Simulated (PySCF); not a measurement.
## Vertical excitation energies

Compound: (Me2Al-mu-AsH2)2, C₄H₁₆Al₂As₂.
Bonds: Al1–C2, Al1–C3, Al1–As4, Al1–As8, As4–Al5, Al5–C6, Al5–C7, Al5–As8. Hydrogens: H9, H10, H11 on C2; H12, H13, H14 on C3; H15, H16 on As4; H17, H18, H19 on C6; H20, H21, H22 on C7; H23, H24 on As8.

Method used: TDDFT B3LYP/def2-SVPD, vertical, gas phase, core orbitals frozen in the response (PySCF). Isolated species at its PBE0-D3(BJ)/def2-SVP geometry (one conformer only). Relativistic effects, spin–orbit coupling among them, are left out although an element past zinc is present.

```
state  E (eV)  E (hartree)       f  main configurations (H = HOMO, L = LUMO)
   S1    4.66       0.1714  0.0000                                 H→L (99%)
   S2    4.83       0.1773  0.0000                               H-1→L (99%)
   S3    5.35       0.1965   0.059                               H→L+1 (98%)
   S4    5.57       0.2047  0.0000                H-1→L+1 (89%), H→L+3 (10%)
   S5    5.62       0.2065   0.067                  H-3→L (75%), H-2→L (22%)
   S6    5.65       0.2077  0.0004                  H-2→L (77%), H-3→L (22%)
   S7    5.89       0.2166  0.0000                H→L+3 (88%), H-1→L+1 (10%)
   S8    5.94       0.2182  0.0000                               H→L+2 (98%)
   S9    6.07       0.2232   0.086                               H→L+4 (93%)
  S10    6.16       0.2265  0.0062              H-3→L+1 (51%), H-2→L+1 (47%)
  S11    6.17       0.2268   0.048              H-2→L+1 (51%), H-3→L+1 (47%)
  S12    6.22       0.2286   0.061                             H-1→L+2 (96%)
  S13    6.39       0.2348  0.0001                               H-4→L (96%)
  S14    6.44       0.2365  0.0028                             H-1→L+4 (92%)
  S15    6.47       0.2377   0.276                             H-1→L+3 (83%)
```

Triplets, Tamm–Dancoff:

```json
{"state": "T1", "E (eV)": "4.38", "λ (nm)": "282.9", "main configurations (H = HOMO, L = LUMO)": "H→L (97%)"}
{"state": "T2", "E (eV)": "4.60", "λ (nm)": "269.3", "main configurations (H = HOMO, L = LUMO)": "H-1→L (96%)"}
{"state": "T3", "E (eV)": "5.11", "λ (nm)": "242.7", "main configurations (H = HOMO, L = LUMO)": "H→L+1 (91%)"}
{"state": "T4", "E (eV)": "5.31", "λ (nm)": "233.6", "main configurations (H = HOMO, L = LUMO)": "H-1→L+1 (84%), H-1→L+4 (8%)"}
```

The lowest singlet lies at 4.66 eV (266 nm, ultraviolet) and is dark (f under 0.0005); its leading configuration is HOMO→LUMO (99%). The most intense listed level is S15 at 6.47 eV (192 nm, f = 0.276), 1.81 eV above S1. It is the last of those listed, so stronger ones may follow. S10/S11 lie within about 0.01 eV of each other. Löwdin shares by element: HOMO arsenic 38%, aluminium 20% (atoms not listed hold the other 41%); LUMO arsenic 51%, aluminium 15% (atoms not listed hold the other 35%). Of the 15 states listed, 6 reach f = 0.01 and 7 stay under 0.0005. Orbital energies (eV): HOMO-3 -7.48, HOMO-2 -7.47, HOMO-1 -7.00, HOMO -6.67, LUMO -1.10, LUMO+1 -0.60, LUMO+2 -0.04. The listed states span 1.81 eV, and the widest gap between neighbours is 0.52 eV (S2 to S3). Singlets were solved by full linear response, triplets in the Tamm–Dancoff approximation.

Hardware: AMD EPYC 9R45, 2 threads, shared host. Cost: 57 s wall, 2.2 min CPU (grids of density and orbitals included), 2.2 GiB resident at most.
